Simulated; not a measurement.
Values are calculated unless marked as measured or tabulated.
All-electron atom: the einsteinium ion Es64+ in [Ar] 3d10 4s2 4p5. Code: a radial shooting solver on a logarithmic mesh with Libxc functionals. Model: Dirac Kohn-Sham, PBE, spin-unpolarised, spherical densities, finite nucleus; open shells fill j = l - 1/2 first; Fermi nuclear charge, rms radius 5.85 fm (estimated from 0.836 A^(1/3) + 0.57 fm).

Unscreened Slater integrals over Kohn-Sham orbitals (cm^-1). Large and small components are both included.

integral,value
"F0(4p3/2,4p3/2)",701840
"F2(4p3/2,4p3/2)",359840
"F0(4p3/2,4p1/2)",735380
"G2(4p3/2,4p1/2)",347560
"F0(4p3/2,4s1/2)",728080
"G1(4p3/2,4s1/2)",469200
"F0(4p3/2,3d5/2)",888260
"F2(4p3/2,3d5/2)",262510
"G1(4p3/2,3d5/2)",83158
"G3(4p3/2,3d5/2)",85236
"F0(4p1/2,4p1/2)",777670
"F0(4p1/2,4s1/2)",767970
"G1(4p1/2,4s1/2)",502340
"F0(4p1/2,3d5/2)",963750
"G3(4p1/2,3d5/2)",100550
"F0(4s1/2,4s1/2)",759560
"F0(4s1/2,3d5/2)",942520
"G2(4s1/2,3d5/2)",95342
"F0(3d5/2,3d5/2)",1586300
"F2(3d5/2,3d5/2)",817030
"F4(3d5/2,3d5/2)",527790

Time and hardware: the run behind this needed 0.09 s (wall time) on one thread (processor not recorded).
